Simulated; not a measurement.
`FC1([TeH])CO1` + NH₃ → `NC1(F)CO1` + H₂Te  (substitution at a C–Te bond)

Isolated molecules relaxed with PBE0-D4/def2-TZVP; ΔE leaves out vibrations. CCSD(T)/CBS is the MP2 limit (def2-TZVPP, def2-QZVPP) plus CCSD(T) − MP2 in def2-TZVPP, frozen cores. This one scheme is used for every species. Functionals use def2-TZVPP. Elements past krypton have def2 core potentials. For Te outer-core shells are correlated without core-valence functions, which leaves a few kJ/mol of doubt a bond. One conformer a species, not always the lowest.

| level | ΔE (eV) |
| --- | --- |
| PBE-D4 | -0.15 |
| B2PLYP | -0.21 |
| HF/def2-QZVPP | -0.46 |
| MP2/def2-QZVPP | -0.07 |

(1) What does CCSD(T)/CBS give? (Best estimate.)

Largest T1 diagnostic among the species: 0.012.

## Answers

(1) The calculation gave: -0.12 eV. The listed levels differ from it by -0.03, -0.09, -0.34, 0.05 eV.

The D4 term adds +0.06 eV with B3LYP and +0.03 eV with PBE0; it sums over pairs of atoms, weighted by their polarisabilities, and B3LYP, whose exchange is more repulsive, gets the larger term. From PBE to PBE0 (25 % exact exchange), in def2-TZVPP and without D4, ΔE moves by −0.09 eV.

B3LYP here is the variant with VWN-RPA as its local correlation; programs differ in this.

CCSD(T)/CBS has its own doubt, a few kJ/mol and more with outer-core shells, so smaller differences from it don't rank the levels.

Wall times of runs on species here (3 to 9 atoms): PBE0-D4/def2-TZVPP single point (4 runs), 0.25 to 2.7 s each on 2 to 4 threads; PBE0-D4/def2-TZVP relaxation (4 runs), 1.4 to 38 s each on 2 to 4 threads, plus one NVIDIA H100 GPU for one of the runs. They ran on AMD EPYC 7R13 or Arm Neoverse V1 (where recorded). Some hosts and some GPUs were shared, so the times are rough. The program was a development build.
